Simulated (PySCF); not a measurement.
Job file and geometry (Å, from GFN2-xTB) of an NMR shielding run on `[NH]1[GeH2][CH2]B[C@H](C#C)B1`, C4H9B2GeN, GIAO PBE0/pcSseg-1 NMR shielding, non-relativistic, gas phase (PySCF 2.14.0, density-fitted response routines); density fitting, a coarse starting grid and PySCF grid level 2 are the driver's defaults:

```
$ OMP_NUM_THREADS=1 python probes_run.py task.json out

{"job": {"kind": "nmr", "xc": "PBE0", "basis": "pcSseg-1"}, "charge": 0, "multiplicity": 1}
C     -2.482578     0.021065     0.827068
C     -1.715200    -0.335624    -0.023754
C     -0.761745    -0.741479    -1.030053
B      0.149351     0.417312    -1.544952
C      0.466828     1.577451    -0.535819
Ge     1.106505     0.707348     1.129105
N      1.055574    -1.103769     0.749597
B      0.294894    -1.693404    -0.248589
H     -3.194019     0.310059     1.542599
H     -1.278224    -1.308507    -1.806971
H      0.677794     0.339987    -2.589515
H      1.196439     2.308717    -0.886015
H     -0.440300     2.122779    -0.267890
H      2.564252     0.965339     1.475099
H      0.303181     0.952983     2.388493
H      1.658209    -1.692091     1.306972
H      0.392039    -2.836136    -0.495285
```

Question: What does the program print?

Answer: 
```
coarse grid: 65864 points
cycle   1  E = -2338.3269963165  dE =  3.366e-01  |g| = 1.007e+00  |ddm| = 3.980e+00
cycle   2  E = -2338.2801532644  dE =  4.684e-02  |g| = 1.087e+00  |ddm| = 1.365e+00
cycle   3  E = -2338.4380277224  dE = -1.579e-01  |g| = 1.468e-01  |ddm| = 8.018e-01
cycle   4  E = -2338.4411819158  dE = -3.154e-03  |g| = 8.217e-02  |ddm| = 1.504e-01
cycle   5  E = -2338.4425778452  dE = -1.396e-03  |g| = 1.946e-02  |ddm| = 6.446e-02
cycle   6  E = -2338.4426630461  dE = -8.520e-05  |g| = 6.946e-03  |ddm| = 1.869e-02
cycle   7  E = -2338.4426734827  dE = -1.044e-05  |g| = 1.796e-03  |ddm| = 6.026e-03
cycle   8  E = -2338.4426742526  dE = -7.698e-07  |g| = 3.812e-04  |ddm| = 1.898e-03
final grid: 139632 points
cycle   9  E = -2338.4427068188  dE = -4.388e-08  |g| = 4.879e-04  |ddm| = 3.031e-03
cycle  10  E = -2338.4427067350  dE =  8.372e-08  |g| = 7.509e-04  |ddm| = 1.144e-03
cycle  11  E = -2338.4427068790  dE = -1.439e-07  |g| = 1.476e-04  |ddm| = 6.545e-04
cycle  12  E = -2338.4427068843  dE = -5.287e-09  |g| = 1.820e-05  |ddm| = 1.235e-04
cycle  13  E = -2338.4427068843  dE = -7.549e-11  |g| = 7.144e-06  |ddm| = 2.230e-05
converged SCF energy = -2338.4427068843

GIAO shielding tensors (ppm)
atom      isotropic    diamagn.    paramagn.     s11        s22        s33       span
  0 C      110.191     259.056    -148.865     35.765     53.065    241.743    205.978
  1 C       96.394     265.352    -168.959     -1.012      0.164    290.029    291.041
  2 C      149.172     254.950    -105.778    109.814    158.555    179.147     69.333
  3 B       19.075     189.576    -170.501    -57.397    -13.174    127.795    185.192
  4 C      171.462     254.414     -82.952    138.841    181.351    194.196     55.355
  5 Ge    1375.998    2755.487   -1379.489   1206.086   1374.090   1547.820    341.734
  6 N      134.493     325.079    -190.586     27.006    145.112    231.361    204.354
  7 B       59.097     193.151    -134.054     24.055     49.966    103.269     79.214
  8 H       29.992      35.002      -5.010     24.509     25.406     40.062     15.554
  9 H       28.010      28.906      -0.896     23.262     27.280     33.488     10.226
 10 H       23.993      29.424      -5.431     19.609     25.756     26.615      7.005
 11 H       29.924      29.586       0.337     25.091     26.864     37.816     12.725
 12 H       29.858      31.025      -1.167     23.972     28.861     36.740     12.767
 13 H       26.685      28.565      -1.880     20.006     21.782     38.266     18.260
 14 H       26.025      29.728      -3.703     20.004     21.366     36.706     16.702
 15 H       27.490      30.657      -3.168     21.404     26.406     34.659     13.254
 16 H       26.353      29.385      -3.032     24.437     26.396     28.226      3.790
```

Relativistic effects, spin–orbit coupling among them, are left out; they matter for Ge and for the light atoms bonded to it.

Size and cost of the density-fitted run: 205 basis functions, 55 s wall time on 1 thread of an Arm Neoverse V1, shared host; peak memory 1 GiB.
